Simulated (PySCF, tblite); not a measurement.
Isomers of C5H3ClFO (doublet state). Level: GFN2-xTB in tblite, geometry and Hessian alike; calculated harmonic values, unscaled, isolated species. This tight-binding method is rough: wavenumbers can miss measured ones by several per cent, in bad cases by 10 to 20. One conformer each. Open shells enter through the occupations alone, without spin polarisation, and single modes of such species can be off by tens of per cent.

Electronic energies: B3LYP/pcH-1 single points on the GFN2-xTB geometries (PySCF, gas phase).

```tsv
SMILES	electronic energy, lowest = 0 (kJ/mol)
[H]/[C]=C1/OC(Cl)=C[C@H]1F	188.1
[CH2]/C(=C\F)C(Cl)=C=O	89.0
C=C1OC(Cl)=C[C]1F	0.0
```

Q: How do GFN2-xTB zero-point energies change the relative energies?

A: 
```tsv
SMILES	ZPE (kJ/mol)	of it from modes above 1550 cm⁻¹	electronic (kJ/mol)	with ZPE, lowest = 0 (kJ/mol)	lowest mode (cm⁻¹)	rings
C=C1OC(Cl)=C[C]1F	171.1	57.1	0.0	0.0	142	1
[CH2]/C(=C\F)C(Cl)=C=O	163.8	70.0	89.0	81.6	31	0
[H]/[C]=C1/OC(Cl)=C[C@H]1F	167.1	76.2	188.1	184.2	104	1
```

The zero-point energies span 7.3 kJ/mol, from `[CH2]/C(=C\F)C(Cl)=C=O` to `C=C1OC(Cl)=C[C]1F`. The order is unchanged.

Q: And how do the electronic energies of GFN2-xTB itself compare?

A: `C=C1OC(Cl)=C[C]1F` 0.0; `[CH2]/C(=C\F)C(Cl)=C=O` 165.7; `[H]/[C]=C1/OC(Cl)=C[C@H]1F` 208.5 kJ/mol, lowest = 0. Against the energies above, taken from the same isomer `C=C1OC(Cl)=C[C]1F`, the largest difference is 76.7 kJ/mol.

Q: What do entropy and thermal enthalpy add at 298.15 K and 1 bar (rigid rotor, harmonic oscillator, one conformer each)?

A: 
```csv
SMILES,point group,symmetry number,S (J/(mol K)),H − H(0) (kJ/mol),ZPE + H − H(0) − TS (kJ/mol)
C=C1OC(Cl)=C[C]1F,Cs,1,357.6,21.22,85.7
[CH2]/C(=C\F)C(Cl)=C=O,Cs,1,397.8,25.39,70.6
[H]/[C]=C1/OC(Cl)=C[C@H]1F,C1,1,363.1,21.77,80.6
```

S holds R ln(2S + 1) for the spin.

Wall time of the runs with 11 atoms in the input: PySCF (3 runs), 55 to 72 s each. They ran on one thread of Arm Neoverse V1 or Arm Neoverse V2. The times give a sense of scale. The hosts were shared, so the times are rough.
